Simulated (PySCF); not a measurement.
Compound: C2H5Se (charge -1).
Numbering: `[CH3:1][CH2:2][Se-:3]` (hydrogens: H4, H5, H6 on C1; H7, H8 on C2)

Geometry (GFN2-xTB, Å), atoms numbered from 1 in this order:
```
atom  x, y, z in Å
C1    -0.8075    0.0687   -0.0417
C2     0.6725   -0.2407   -0.0197
Se3    1.7539    1.3202    0.4643
H4    -1.1320    0.4133    0.9385
H5    -1.0144    0.8577   -0.7624
H6    -1.3813   -0.8221   -0.3144
H7     1.0185   -0.5695   -1.0020
H8     0.8993   -1.0183    0.7128
```

A PySCF run (density fitting, gas phase, GFN2-xTB geometry) gave HOMO 0.89 eV, LUMO 5.93 eV and E = -2480.147 Eh.

Question: Which of these levels was it?
A. mPW1PW91/pcSseg-0
B. wB97X/def2-SVP
C. PBE0/def2-TZVPP
D. PBE0/6-31G
E. PBE0/pcSseg-1

Answer: E. It is PBE0/pcSseg-1. All candidates on this geometry:

```csv
level and settings,kind,basis functions,SCF cycles,E (Eh),HOMO (eV),LUMO (eV)
PBE0/def2-TZVPP,global hybrid,180,11,-2480.4522,0.42,5.44
PBE0/pcSseg-1,global hybrid,100,11,-2480.1474,0.89,5.93
mPW1PW91/pcSseg-0,global hybrid,53,11,-2478.0773,1.46,6.90
PBE0/6-31G,global hybrid,55,10,-2480.0326,0.77,6.97
"wB97X/def2-SVP, damping 0.1 at the start, DIIS from the seventh cycle, start guess vsap",range-separated hybrid,85,15,-2480.4506,-1.13,8.39
```

The nearest other candidate, by the summed differences of HOMO and LUMO, is PBE0/def2-TZVPP: its HOMO differs by -0.47 eV and its LUMO by -0.49 eV. Cycle counts include a coarse-grid stage where the run had one. The HOMO energy is positive at PBE0/6-31G, PBE0/def2-TZVPP, PBE0/pcSseg-1 and mPW1PW91/pcSseg-0; such an orbital is held in place by the finite basis.

Wall times with 8 atoms in the input: TDDFT mPW1PW91/pcSseg-0, 2.2 s; PBE0/6-31G indirect spin-spin coupling, 4.3 s; PBE0/pcSseg-1 NMR shielding, 7 s; wB97X/def2-SVP indirect spin-spin coupling, 10 s; PBE0/def2-TZVPP indirect spin-spin coupling, 19 s. They ran on one thread of Arm Neoverse V2. This isn't a like-for-like benchmark. The hosts were shared, so the times are rough.
